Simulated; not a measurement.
Cu(CNMe)(OH) (C2H4CuNO). Charge 0, multiplicity 1. Geometry PBE0-D4/def2-SVP.

```xyz
9

Cu    1.276    1.743   -0.128
C     0.207    0.290   -0.105
N    -0.485   -0.651   -0.073
C    -1.317   -1.782   -0.039
H    -1.533   -2.121   -1.063
H    -2.265   -1.539    0.462
H    -0.823   -2.598    0.509
O     2.326    3.174   -0.213
H     2.614    3.484    0.650
```

**Question.** Estimate the orbital energies around the gap (eV) with PBE-D4/def2-SVP, revPBE-D4/def2-TZVP, BLYP-D4/def2-TZVP, PBE0-D4/def2-TZVPD, ωB97M-V/def2-TZVP.

**Answer.** 
| orbital | PBE-D4/def2-SVP | revPBE-D4/def2-TZVP | BLYP-D4/def2-TZVP | PBE0-D4/def2-TZVPD | ωB97M-V/def2-TZVP |
| --- | --- | --- | --- | --- | --- |
| HOMO−13 | -14.34 | -14.53 | -14.43 | -16.60 | -19.11 |
| HOMO−12 | -12.29 | -12.40 | -12.33 | -14.30 | -16.85 |
| HOMO−11 | -12.28 | -12.39 | -12.32 | -14.30 | -16.85 |
| HOMO−10 | -10.93 | -11.24 | -11.18 | -13.16 | -15.70 |
| HOMO−9 | -9.17 | -9.55 | -9.48 | -11.19 | -13.55 |
| HOMO−8 | -9.11 | -9.26 | -9.20 | -10.97 | -13.41 |
| HOMO−7 | -9.01 | -9.25 | -9.18 | -10.91 | -13.27 |
| HOMO−6 | -6.48 | -6.87 | -6.84 | -8.65 | -11.09 |
| HOMO−5 | -6.47 | -6.82 | -6.79 | -8.59 | -10.98 |
| HOMO−4 | -5.63 | -5.97 | -5.97 | -8.11 | -10.59 |
| HOMO−3 | -5.57 | -5.97 | -5.97 | -8.11 | -10.59 |
| HOMO−2 | -5.57 | -5.92 | -5.91 | -7.62 | -10.00 |
| HOMO−1 | -4.69 | -5.10 | -5.11 | -6.52 | -8.83 |
| HOMO | -4.20 | -4.72 | -4.69 | -6.23 | -8.48 |
| LUMO | -1.45 | -1.68 | -1.66 | -1.03 | 1.21 |
| LUMO+1 | -1.36 | -1.59 | -1.57 | -0.95 | 1.28 |
| LUMO+2 | 0.12 | -0.26 | -0.34 | -0.40 | 1.65 |
| LUMO+3 | 0.72 | 0.29 | 0.24 | 0.62 | 2.31 |
| LUMO+4 | 2.10 | 1.40 | 1.34 | 1.08 | 3.60 |
| LUMO+5 | 2.13 | 1.69 | 1.60 | 1.36 | 4.03 |

Wall times with 9 atoms in the input: PBE-D4/def2-SVP single point, 1.1 s; BLYP-D4/def2-TZVP single point, 2.3 s; revPBE-D4/def2-TZVP single point, 2.6 s; PBE0-D4/def2-TZVPD single point, 3.4 s; wB97M-V/def2-TZVP single point, 8 s. They ran on 4 threads of Arm Neoverse V1. Launch command: `dft run in.yaml --threads 4 --pin off --events-out ev --progress --plain --max-ram 3916MiB`. This isn't a like-for-like benchmark. The hosts were shared with other jobs. The program was a development build.
